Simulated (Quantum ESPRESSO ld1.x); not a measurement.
Question: The aim is neutral protactinium in [Rn] 5f2 6d1 7s2. This ld1.x (Quantum ESPRESSO 7.5) run was made with `OMP_NUM_THREADS=1 ld1.x < ld1.in > ld1.out`. Can the result be used? Name any fault.

```
 &input
    zed=91.0,
    iswitch=1,
    rel=1,
    lsd=1,
    dft='PBE',
    config='[Rn] 5f2 6d1 7s2',
    prefix='ld1',
    max_out_wfc=37,
    file_charge='ld1.rho',
 /
```

Output (excerpt):

```
     Program LD1 v.7.5 starts

     --------------------------- All-electron run ----------------------------

     scalar relativistic calculation

     atomic number is 91.00
     dft =PBE   lsd =1 sic =0 latt =0  beta=0.20 tr2=1.0E-14
     Exchange-correlation= PBE
                           (   1   4   3   4   0   0   0)
     mesh =2141 r(mesh) = 100.39782 a.u. xmin = -8.00 dx = 0.00800
     1 Ry =  13.60569312 eV, c = 137.03599908

     n l     nl                  e(Ry)          e(Ha)          e(eV)
     1 0     1S 1( 1.00)     -8309.3597     -4154.6799   -113054.5983
     2 0     2S 1( 1.00)     -1547.0978      -773.5489    -21049.3383
     2 1     2P 1( 3.00)     -1289.2042      -644.6021    -17540.5168
     3 0     3S 1( 1.00)      -389.0876      -194.5438     -5293.8068
     3 1     3P 1( 3.00)      -317.3330      -158.6665     -4317.5354
     4 0     4S 1( 1.00)       -98.3920       -49.1960     -1338.6917
     4 1     4P 1( 3.00)       -74.9548       -37.4774     -1019.8124
     3 2     3D 1( 5.00)      -254.2473      -127.1237     -3459.2110
     5 0     5S 1( 1.00)       -21.6647       -10.8323      -294.7628
     5 1     5P 1( 3.00)       -14.4884        -7.2442      -197.1254
     4 2     4D 1( 5.00)       -51.0757       -25.5378      -694.9200
     6 0     6S 1( 1.00)        -3.3920        -1.6960       -46.1506
     5 2     5D 1( 5.00)        -6.8668        -3.4334       -93.4276
     4 3     4F 1( 7.00)       -25.6362       -12.8181      -348.7977
     6 1     6P 1( 3.00)        -1.6799        -0.8399       -22.8558
     5 3     5F 1( 2.00)        -0.2053        -0.1026        -2.7927
     6 2     6D 1( 1.00)        -0.1972        -0.0986        -2.6826
     7 0     7S 1( 1.00)        -0.3223        -0.1612        -4.3856
     1 0     1S 2( 1.00)     -8309.3598     -4154.6799   -113054.6001
     2 0     2S 2( 1.00)     -1547.0969      -773.5484    -21049.3256
     2 1     2P 2( 3.00)     -1289.2034      -644.6017    -17540.5064
     3 0     3S 2( 1.00)      -389.0765      -194.5382     -5293.6554
     3 1     3P 2( 3.00)      -317.3214      -158.6607     -4317.3780
     4 0     4S 2( 1.00)       -98.3841       -49.1920     -1338.5836
     4 1     4P 2( 3.00)       -74.9482       -37.4741     -1019.7225
     3 2     3D 2( 5.00)      -254.2381      -127.1190     -3459.0854
     5 0     5S 2( 1.00)       -21.6252       -10.8126      -294.2255
     5 1     5P 2( 3.00)       -14.4349        -7.2174      -196.3963
     4 2     4D 2( 5.00)       -51.0685       -25.5342      -694.8222
     6 0     6S 2( 1.00)        -3.2988        -1.6494       -44.8827
     5 2     5D 2( 5.00)        -6.7963        -3.3982       -92.4688
     4 3     4F 2( 7.00)       -25.6249       -12.8125      -348.6449
     6 1     6P 2( 3.00)        -1.5915        -0.7958       -21.6535
     5 3     5F 2( 0.00)        -0.1183        -0.0592        -1.6102
     6 2     6D 2( 0.00)        -0.1379        -0.0690        -1.8769
     7 0     7S 2( 1.00)        -0.2798        -0.1399        -3.8070

     final scf error:  5.1E-15 reached in  35 iterations

     Etot =  -54385.007606 Ry,  -27192.503803 Ha, -739945.723975 eV
     Total magnetization:    3.00 Bohr mag.

     Ekin =   63787.084831 Ry,   31893.542415 Ha,  867867.501420 eV
     Encl = -137566.811501 Ry,  -68783.405751 Ha,-1871691.821196 eV
     Eh   =   20293.255524 Ry,   10146.627762 Ha,  276103.807127 eV
     Exc  =    -898.536459 Ry,    -449.268230 Ha,  -12225.211326 eV
```

Answer: No (silently wrong). The line at issue: dft='PBE'. The run ends normally, but in this build (ld1.x 7.5) Etot and Exc of a spin-polarised run lack the gradient corrections of exchange and correlation and come out near their LSDA values (nitrogen, PBE: -54.132 hartree against -54.536 from two other codes). The eigenvalues and orbitals are those of the GGA; the energies must not be used. The sound input gives -27192.298 hartree.

Two timed runs behind this needed 1.3 s of wall time each, on one thread of Intel Xeon at 2.6 GHz. The hosts were shared with other jobs.
